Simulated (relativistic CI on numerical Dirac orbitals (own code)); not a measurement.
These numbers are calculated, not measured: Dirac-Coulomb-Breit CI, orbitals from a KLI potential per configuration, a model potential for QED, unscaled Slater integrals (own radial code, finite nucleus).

The strongest absorption lines from the ground level of an ion, among the configurations computed and to levels below about 14700 eV (vacuum wavelength in nm, gf): 0.11493 (0.26), 0.13550 (0.066), 0.15990 (1.6), 0.16491 (0.18), 0.21044 (0.66), 0.33038 (1.1), 1.1416 (0.59), 2.7877 (0.016).

Which ion is it?
A. Fl XCVII
B. Fl XCV
C. Cf LXXXI
D. Sg LXXXIX

A. Fl XCVII has 18 electrons and the ground level 3s2 3p6 1S_0; the strongest line goes to 3s2 3p5 4d 1P°_1. The pattern of lines fixes the number of electrons, and along that sequence the line energies rise steadily with the charge (about as its square where n changes within one kind of shell, about linearly where n is kept but much faster in heavy ions where fine structure, which grows about as Z⁴, sets the gap, and irregularly where shells cross), which fixes Z. Configurations outside the model, such as inner-shell arrays, can give stronger lines. At this charge energies of transitions that change n are usually good to better than 1 %, and those within a shell (Δn = 0) to a few per cent.

LS names give the leading component of a level, which can be under half, so a name can repeat, a term be missing and a line seem to break the LS rules.

Run time: the calculation behind this needed 2 s of wall time on one thread of Arm Neoverse N1. The host was shared with other jobs.
